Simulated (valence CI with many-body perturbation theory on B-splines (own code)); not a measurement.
The numbers below are computed, except where a source is named.
## Ds LXXVIII: magnetic and hyperfine properties of the levels

Level of theory: configuration interaction combined with many-body perturbation theory (CI+MBPT): five valence electrons over a frozen Dirac-Fock core [Ar] 3d10, radial functions for each j: 11 s, 11 p, 10 d, 8 f, 5 g, 2 h, with the one-electron correlation potential Σ1, the two-electron term Σ2, the three-electron term Σ3, Breit, model QED; selected CI, second order for the rest, scaled by the run's own slope (own B-spline code, finite nucleus).

The last digits are not significant, and no measured levels were compared; by estimate large intervals hold to a few tenths of a per cent, small ones and those within an open d or f shell to about a per cent. Among the levels kept, up to 2300 cm⁻¹ of a level comes from second order outside the variational space, and about a tenth of that is noise between levels of different J, which matters for small intervals.

A/g_I is the dipole constant over the nuclear g factor μ/I (μ in nuclear magnetons, uniformly magnetised nucleus), B/Q the quadrupole constant per barn. Both hold the static response of the core; the bare values leave it out. Large factors of s and p1/2 electrons are usually good to 5 to 10 %; those of open d and f shells near neutrality can be off by tens of per cent, and small factors of p3/2, d and f electrons come from cancelling terms and can be off by a factor of two or in sign, in half-filled shells by more. B is blank for J = 1/2, where it vanishes, and for nearly pure S terms. Energies count from the lowest level.

Levels are named by their leading jj configuration (3d3/2^4 stands for four electrons in 3d with j = 3/2), which in mixed levels can hold well under half, so a name can repeat and another be missing. Letters in brackets count levels of one name in rising energy.

| Level | E (Ry) | g | A/g_I (MHz) | A/g_I bare | B/Q (MHz/b) | B/Q bare |
| --- | --- | --- | --- | --- | --- | --- |
| (4s^2 4p1/2^2 4p3/2) J=3/2 | 0.00 | 1.326 | 276000 | 265000 | 649000 | 635000 |
| (4s^2 4p1/2^2 4d3/2) J=3/2 | 21.37 | 0.782 | 149000 | 150000 | 125000 | 123000 |
| (4s^2 4p1/2^2 4d5/2) J=5/2 | 33.80 | 1.189 | 52900 | 53600 | 97000 | 94700 |
| (4s^2 4p1/2^2 4f5/2) J=5/2 | 56.57 | 0.845 | 34200 | 38200 | 17300 | 13600 |
| (4s^2 4p1/2^2 4f7/2) J=7/2 | 60.58 | 1.132 | 16800 | 18600 | 12200 | 5550 |
| (4s^2 4p1/2 4p3/2^2) J=3/2 | 61.84 | 1.455 | -1220000 | -1190000 | 23600 | 23100 |
| (4s^2 4p1/2 4p3/2^2) J=5/2 | 62.50 | 1.183 | 1760000 | 1720000 | 2440 | 2440 |
| (4s^2 4p1/2 4p3/2^2) J=1/2 | 63.38 | 0.645 | 7750000 | 7570000 |  |  |
| (4s 4p1/2^2 4p3/2^2) J=5/2 | 77.09 | 1.454 | 3800000 | 3710000 | 67200 | 65800 |
| (4s 4p1/2^2 4p3/2^2) J=1/2 | 79.05 | 1.999 | 1.76e+07 | 1.71e+07 |  |  |
| (4s 4p1/2^2 4p3/2^2) J=3/2 | 79.16 | 1.177 | -3090000 | -3020000 | -43300 | -42400 |
| (4s^2 4p1/2 4p3/2 4d3/2) J=5/2 [a] | 83.02 | 0.958 | 1330000 | 1300000 | -55300 | -53400 |
| (4s^2 4p1/2 4p3/2 4d3/2) J=3/2 [a] | 83.16 | 0.885 | 1270000 | 1240000 | -383000 | -375000 |
| (4s^2 4p1/2 4p3/2 4d3/2) J=1/2 [a] | 83.17 | 0.190 | 3350000 | 3280000 |  |  |
| (4s^2 4p1/2 4p3/2 4d3/2) J=7/2 | 83.72 | 1.005 | 1290000 | 1260000 | 762000 | 747000 |
| (4s^2 4p1/2 4p3/2 4d3/2) J=5/2 [b] | 85.66 | 1.134 | -424000 | -415000 | 701000 | 686000 |
| (4s^2 4p1/2 4p3/2 4d3/2) J=3/2 [b] | 85.99 | 1.182 | -68600 | -69300 | 54100 | 52200 |
| (4s^2 4p1/2 4p3/2 4d3/2) J=1/2 [b] | 86.07 | 1.668 | 2710000 | 2640000 |  |  |
| (4s^2 4p1/2 4p3/2 4d5/2) J=7/2 [a] | 94.44 | 1.302 | -708000 | -692000 | 701000 | 686000 |
| (4s^2 4p1/2 4p3/2 4d5/2) J=9/2 | 95.18 | 1.174 | 982000 | 959000 | 740000 | 723000 |
| (4s^2 4p1/2 4p3/2 4d5/2) J=3/2 [a] | 95.38 | 1.316 | -1450000 | -1410000 | -264000 | -258000 |
| (4s^2 4p1/2 4p3/2 4d5/2) J=5/2 [a] | 95.63 | 1.100 | 1510000 | 1470000 | -471000 | -461000 |
| (4s^2 4p1/2 4p3/2 4d5/2) J=5/2 [b] | 96.74 | 1.295 | -825000 | -806000 | -22800 | -22200 |
| (4s^2 4p1/2 4p3/2 4d5/2) J=7/2 [b] | 97.00 | 1.134 | 1200000 | 1180000 | -65600 | -64100 |
| (4s^2 4p1/2 4p3/2 4d5/2) J=3/2 [b] | 97.33 | 0.936 | 2480000 | 2430000 | 65200 | 63800 |
| (4s^2 4p1/2 4p3/2 4d5/2) J=1/2 | 97.47 | 1.218 | -2570000 | -2510000 |  |  |
| (4s 4p1/2^2 4p3/2 4d3/2) J=5/2 [a] | 98.21 | 1.233 | 2880000 | 2810000 | 224000 | 219000 |
| (4s 4p1/2^2 4p3/2 4d3/2) J=3/2 [a] | 98.27 | 1.234 | 1280000 | 1250000 | 14300 | 13200 |
| (4s 4p1/2^2 4p3/2 4d3/2) J=1/2 [a] | 98.33 | 2.262 | 9360000 | 9120000 |  |  |
| (4s 4p1/2^2 4p3/2 4d3/2) J=7/2 | 98.93 | 1.208 | 2770000 | 2700000 | 753000 | 738000 |
| (4s 4p1/2^2 4p3/2 4d3/2) J=3/2 [b] | 100.10 | 1.005 | 1510000 | 1470000 | -345000 | -338000 |
| (4s 4p1/2^2 4p3/2 4d3/2) J=5/2 [b] | 100.63 | 0.925 | -1370000 | -1340000 | 440000 | 432000 |
| (4s 4p1/2^2 4p3/2 4d3/2) J=1/2 [b] | 100.75 | 0.540 | 3050000 | 2990000 |  |  |
| (4s^2 4p1/2 4d3/2^2) J=5/2 | 104.89 | 0.758 | 1590000 | 1560000 | 35900 | 35200 |
| (4s^2 4p1/2 4d3/2^2) J=1/2 | 107.31 | 0.641 | 7700000 | 7520000 |  |  |
| (4s^2 4p1/2 4d3/2^2) J=3/2 | 107.89 | 0.805 | -1370000 | -1340000 | -15600 | -15300 |
| (4s 4p1/2^2 4p3/2 4d5/2) J=9/2 | 109.42 | 1.326 | 2130000 | 2080000 | 743000 | 726000 |
| (4s 4p1/2^2 4p3/2 4d5/2) J=5/2 [a] | 110.68 | 1.359 | 3450000 | 3360000 | -377000 | -369000 |
| (4s 4p1/2^2 4p3/2 4d5/2) J=7/2 [a] | 111.27 | 1.255 | 924000 | 902000 | 405000 | 396000 |
| (4s 4p1/2^2 4p3/2 4d5/2) J=3/2 [a] | 111.48 | 1.109 | -2260000 | -2200000 | -371000 | -363000 |

Run time: the run behind this took 5.4 min on one thread of Arm Neoverse V1. The host was shared, so the time is rough.
